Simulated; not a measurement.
Reactions of `C=C([SeH])CN`.

Calculated with an electronic-structure code (gas phase, PBE0-D4/def2-TZVP geometries, no zero-point term in ΔE). CCSD(T)/CBS is the MP2 limit (def2-TZVPP, def2-QZVPP) plus CCSD(T) − MP2 in def2-TZVPP, frozen cores. This one scheme is used for every species. DFT in def2-TZVPP. B3LYP here is the variant with VWN-RPA as its local correlation; programs differ in this. For Se outer-core shells are correlated without core-valence functions, which leaves a few kJ/mol of doubt a bond. Scalar relativity is left out up to krypton. One conformer a species, not always the lowest.

```tsv
reaction	r2SCAN-D4 (kJ/mol)	ωB97M-V (kJ/mol)	PBE0-D4 (kJ/mol)	B3LYP-D4 (kJ/mol)	CCSD(T)/CBS(def2) (kJ/mol)
`C=C([SeH])CN` + `C=C=C` → `C=C=C[SeH]` + `C=CCN`	24	21	23	20	22
`C=C([SeH])CN` + `[NH2][AlH][AlH2]` → `[AlH2][AlH][SeH]` + `C=C(N)CN`	-44	-41	-50	-38	-34
`C=C([SeH])CN` + `NBO` → `NB(O)[SeH]` + `C=CCN`	-60	-62	-60	-58	-63
`C=C([SeH])CN` + `O=CC[SiH3]` → `O=CC([SiH3])[SeH]` + `C=CCN`	20	19	20	19	16
`C=C([SeH])CN` + silanol → `O[SiH2][SeH]` + `C=CCN`	-93	-95	-94	-90	-94
```

Largest T1 diagnostic: 0.014, for `O=CC[SiH3]`.

Wall times of runs on species here (6 to 13 atoms): PBE0-D4/def2-TZVPP single point (13 runs), 0.7 to 4.7 s each; PBE0-D4/def2-TZVP vibrational analysis (11 runs), 21 s to 2.8 min each. They ran on 2 to 4 threads of various Arm Neoverse and Intel Xeon processors (where recorded). Some hosts were shared, and the program was a development build.
